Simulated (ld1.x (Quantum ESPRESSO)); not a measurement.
## PBE PAW dataset for Ge, non-relativistic all-electron reference.

| Property | Result |
| --- | --- |
| Element | germanium (Ge) |
| Generator | ld1.x (Quantum ESPRESSO) 7.5 |
| Type | PAW |
| Functional | PBE |
| Relativity | non-relativistic |
| Frozen core | [Ne] 3s2 |
| Valence charge | 20 |
| Reference configuration | 3p6 3d10 4s2 4p2 |
| Partial waves | 4s (bound): rcut 1.10, rcutus 1.35 bohr; 4s channel at 3.1 Ry: rcut 1.10, rcutus 1.35 bohr; 3p (bound): rcut 0.90, rcutus 1.00 bohr; 4p (bound): rcut 0.90, rcutus 1.00 bohr; 3d (bound): rcut 1.10, rcutus 1.30 bohr; 3d channel at -0.55 Ry: rcut 1.10, rcutus 1.30 bohr |
| Local potential | all-electron potential smoothed inside 0.90 bohr (lloc = -1) |
| Core correction | Bessel-smoothed model core inside 0.45 bohr |
| Augmentation charge | PSQ, inside the norm-conserving radii |

(1) Does this generation succeed?

Results:

(1) No. ld1.x (Quantum ESPRESSO) 7.5 stopped with "run_pseudo: Errors in PS-KS equation": the pseudo-atom solver did not find the valence states with the expected number of nodes, which is the usual sign of a ghost state. Before that it printed "Warning: n=1, l=0 expected 0 nodes, found 1".

Timing: the run behind this lasted 0.76 s of wall time on one thread (processor not recorded).
